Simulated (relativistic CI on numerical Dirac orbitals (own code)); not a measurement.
**Calculated levels, Ts LXXXVII**

Calculated at this level of theory: Dirac-Coulomb-Breit CI, KLI orbitals optimised for each configuration, model QED, unscaled Slater integrals (own radial code, finite nucleus).

Configuration list (outside the closed core [Ar] 3d10): 4s2 4p, 4s2 4d, 4s 4p2, 4s2 4f, 4p3, 4s 4p 4d, 4s 4p 4f, 4p 4d2, 4s 4d2, 4p 4f2, 4p2 4d, 4s 4d 4f, 4p2 4f, 4s2 5s, 4s 4f2, 4s2 5p. Levels of other configurations are missing.

The lowest level is 4s2 4p 2P°_1/2, with 100 % of that term; Hund's rules for 4s2 4p give 2P° with J = 1/2, in agreement.

```tsv
No.	Configuration	Term	J	E (Ry)	%	Landé g	Lifetime (s)	jj configuration (%)
1	4s2 4p	2P°	1/2	0.000	100	0.640		4p1/2 (100)
2	4s 4p2	4P	1/2	16.325	46	2.006	7.87e-12	4s 4p1/2^2 (100)
3	4s2 4p	2P°	3/2	92.729	99	1.317	3.53e-11	4p3/2 (99)
4	4s 4p2	4P	3/2	106.855	86	1.599	1.10e-12	4s 4p1/2 4p3/2 (100)
5	4s 4p2	2D	5/2	108.165	65	1.317	1.74e-11	4s 4p1/2 4p3/2 (100)
6	4s 4p2	2D	3/2	109.704	53	1.022	2.73e-14	4s 4p1/2 4p3/2 (96)
7	4s 4p2	2P	1/2	109.978	67	1.307	1.61e-14	4s 4p1/2 4p3/2 (100)
8	4s2 4d	2D	3/2	116.951	95	0.792	1.29e-14	4d3/2 (95)
9	4p3	2P°	3/2	125.978	47	1.301	4.00e-14	4p3/2 (94)
10	4s 4p 4d	4F°	3/2	129.755	74	0.515	3.76e-13	4s 4p1/2 4d3/2 (98)
11	4s 4p 4d	2F°	5/2	131.072	37	1.000	6.16e-12	4s 4p1/2 4d3/2 (100)
12	4s2 4d	2D	5/2	132.413	99	1.185	3.20e-13	4d5/2 (99)
13	4s 4p 4d	4D°	1/2	132.972	52	0.425	1.41e-14	4s 4p1/2 4d3/2 (100)
14	4s 4p 4d	2P°	3/2	133.369	32	1.219	1.14e-14	4s 4p1/2 4d3/2 (96)
15	4s 4p 4d	4P°	5/2	146.632	38	1.342	3.32e-13	4s 4p1/2 4d5/2 (100)
16	4s 4p 4d	2F°	7/2	147.742	41	1.222	3.73e-13	4s 4p1/2 4d5/2 (99)
17	4p2 4d	2D	3/2	148.520	43	0.779	2.00e-12	4p1/2^2 4d3/2 (99)
18	4s 4p 4d	2F°	5/2	148.528	49	1.036	3.39e-13	4s 4p1/2 4d5/2 (99)
19	4s 4p 4d	2P°	3/2	148.735	40	1.122	2.19e-13	4s 4p1/2 4d5/2 (99)
20	4s2 4f	2F°	5/2	156.295	99	0.843	5.07e-13	4f5/2 (99)
21	4s2 4f	2F°	7/2	161.446	99	1.130	1.08e-12	4f7/2 (99)
22	4p2 4d	2D	5/2	165.247	36	1.181	3.40e-13	4p1/2^2 4d5/2 (97)
23	4s 4p 4f	4G	5/2	170.273	67	0.693	4.59e-13	4s 4p1/2 4f5/2 (99)
24	4s 4p 4f	2G	7/2	171.488	37	0.982	4.96e-13	4s 4p1/2 4f5/2 (99)
25	4s 4p 4f	2D	5/2	172.156	31	1.054	4.82e-13	4s 4p1/2 4f5/2 (99)
26	4s 4p 4f	4F	3/2	172.232	46	0.650	4.02e-13	4s 4p1/2 4f5/2 (100)
27	4s 4p 4f	4D	7/2	175.721	39	1.217	1.18e-12	4s 4p1/2 4f7/2 (100)
28	4s 4p 4f	2G	9/2	176.937	42	1.171	1.27e-12	4s 4p1/2 4f7/2 (100)
29	4s 4p 4f	2G	7/2	177.271	43	1.047	1.09e-12	4s 4p1/2 4f7/2 (99)
30	4s 4p 4f	2D	5/2	177.541	42	1.068	8.59e-13	4s 4p1/2 4f7/2 (97)
31	4p2 4f	2F°	5/2	188.813	42	0.841	3.96e-13	4p1/2^2 4f5/2 (99)
32	4p2 4f	2F°	7/2	194.300	38	1.129	8.98e-13	4p1/2^2 4f7/2 (100)
33	4s 4p2	4P	5/2	200.253	65	1.443	6.52e-14	4s 4p3/2^2 (100)
34	4s 4p2	2S	1/2	202.601	67	1.961	2.24e-14	4s 4p3/2^2 (100)
35	4s 4p2	2P	3/2	202.991	57	1.185	1.09e-14	4s 4p3/2^2 (100)
36	4p3	4S°	3/2	217.931	54	1.445	1.20e-14	4p1/2 4p3/2^2 (98)
37	4p3	2D°	5/2	218.097	92	1.178	1.72e-14	4p1/2 4p3/2^2 (92)
38	4p3	2P°	1/2	219.276	95	0.648	1.46e-14	4p1/2 4p3/2^2 (95)
39	4s 4p 4d	4D°	3/2	223.781	45	1.254	1.71e-14	4s 4p3/2 4d3/2 (100)
40	4s 4p 4d	4P°	1/2	223.830	82	2.173	1.93e-14	4s 4p3/2 4d3/2 (99)
41	4s 4p 4d	4D°	5/2	223.898	41	1.208	1.46e-14	4s 4p3/2 4d3/2 (96)
42	4s 4p 4d	2F°	7/2	224.457	47	1.196	1.92e-14	4s 4p3/2 4d3/2 (99)
43	4s 4p 4d	2D°	3/2	226.173	58	0.981	8.72e-15	4s 4p3/2 4d3/2 (98)
44	4s 4p 4d	2F°	5/2	226.621	65	0.952	7.75e-15	4s 4p3/2 4d3/2 (97)
45	4s 4p 4d	2P°	1/2	226.902	69	0.579	7.57e-15	4s 4p3/2 4d3/2 (96)
```

Energies count from the lowest computed level; ° marks odd parity; lifetimes are radiative, by E1, M1, E2, M2 decay to levels of this space only. Filled j subshells are mostly left out of the jj labels.

The mean weight of the leading LS term, summed over parents, in these 45 levels is 59 %, and that of the leading jj configuration (from the same eigenvectors) 98 %, so jj coupling describes them better and the LS labels are nominal.

At this charge energies of transitions that change n are usually good to better than 1 %, and those within a shell (Δn = 0) to a few per cent.

LS names give the leading component of a level, which can be under half, so a name can repeat, a term be missing and a line seem to break the LS rules.

Cost: the calculation behind this took 1.8 s on one thread (processor not recorded).
